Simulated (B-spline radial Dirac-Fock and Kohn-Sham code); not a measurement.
Photoelectron lines of W³⁺ at 3880 eV

System: W³⁺, [Xe] 4f14 5d3.

Input file task.json (cfg lists n, l and occupation; rrms is the nuclear radius in fm):

```json
{"items": [{
  "Z": 74,
  "q": 3,
  "cfg": [[1, 0, 2], [2, 0, 2], [2, 1, 6], [3, 0, 2], [3, 1, 6], [3, 2, 10], [4, 0, 2], [4, 1, 6], [4, 2, 10], [4, 3, 14], [5, 0, 2], [5, 1, 6], [5, 2, 3]],
  "A": 184,
  "rrms": 5.3658,
  "do": ["binding", "quiet", "photo"],
  "hv": [30.0, 31.8, 115.0, 148.0, 152.0, 169.0, 200.0, 226.0, 269.0, 503.0, 645.0, 910.0, 1230.0, 1480.0, 1590.0, 2060.0, 2350.0, 3730.0, 3880.0, 7980.0, 15500.0, 17000.0, 31400.0, 43300.0]
}]}
```

Command: `python xray_run.py task.json out`

The computed values come from a radial atomic solver: independent-particle photoionisation in a Dirac-Hartree-Slater potential with a Latter tail, all multipoles, thresholds from Dirac-Fock ΔSCF. The asymmetry parameter β is from the dipole term alone. Kinetic energies are from the vacuum level. Open shells are spread statistically over j, without multiplet splitting.

The last column is dσ/dΩ = σ/(4π) · [1 + β P₂(cos θ)] at θ = 90° from the polarisation vector of linearly polarised light.

| subshell | electrons | binding (eV) | kinetic (eV) | σ (kb) | β | dσ/dΩ (kb/sr) |
| --- | --- | --- | --- | --- | --- | --- |
| M1 (3s) | 2 | 2865.3 | 1014.7 | 18.6 | 1.93 | 0.0550 |
| M2 (3p1/2) | 2 | 2616.7 | 1263.3 | 26.9 | 1.48 | 0.556 |
| M3 (3p3/2) | 4 | 2323.9 | 1556.1 | 57.2 | 1.55 | 1.03 |
| M4 (3d3/2) | 4 | 1910.6 | 1969.4 | 63.7 | 1.22 | 1.98 |
| M5 (3d5/2) | 6 | 1848.2 | 2031.8 | ? | ? | ? |
| N1 (4s) | 2 | 640.8 | 3239.2 | 5.53 | 1.94 | 0.0132 |
| N2 (4p1/2) | 2 | 537.3 | 3342.7 | 6.79 | 1.69 | 0.0841 |
| N3 (4p3/2) | 4 | 469.5 | 3410.5 | 13.2 | 1.74 | 0.139 |
| N4 (4d3/2) | 4 | 299.3 | 3580.7 | 10.4 | 1.37 | 0.259 |
| N5 (4d5/2) | 6 | 286.8 | 3593.2 | 14.3 | 1.31 | 0.393 |
| N6 (4f5/2) | 6 | 72.23 | 3807.8 | 1.99 | 0.94 | 0.0837 |
| N7 (4f7/2) | 8 | 70.10 | 3809.9 | 2.48 | 0.92 | 0.107 |
| O1 (5s) | 2 | 120.2 | 3759.8 | 1.05 | 1.94 | 0.00239 |
| O2 (5p1/2) | 2 | 86.79 | 3793.2 | 1.07 | 1.71 | 0.0125 |
| O3 (5p3/2) | 4 | 76.73 | 3803.3 | 2.00 | 1.76 | 0.0194 |
| O4 (5d3/2) | 1.2 | 36.49 | 3843.5 | 0.257 | 1.39 | 0.00628 |
| O5 (5d5/2) | 1.8 | 35.68 | 3844.3 | 0.346 | 1.31 | 0.00948 |

**Question.** What are σ and β for M5 (3d5/2)?

**Answer.** σ = 88.1 kb, the largest of all subshells and 28 % of the total, and β = 1.21, which gives dσ/dΩ = 2.76 kb/sr.

Run: 7.0 s of CPU time on 1 thread of Neoverse-N1 (shared host), peak memory 0.42 GiB.
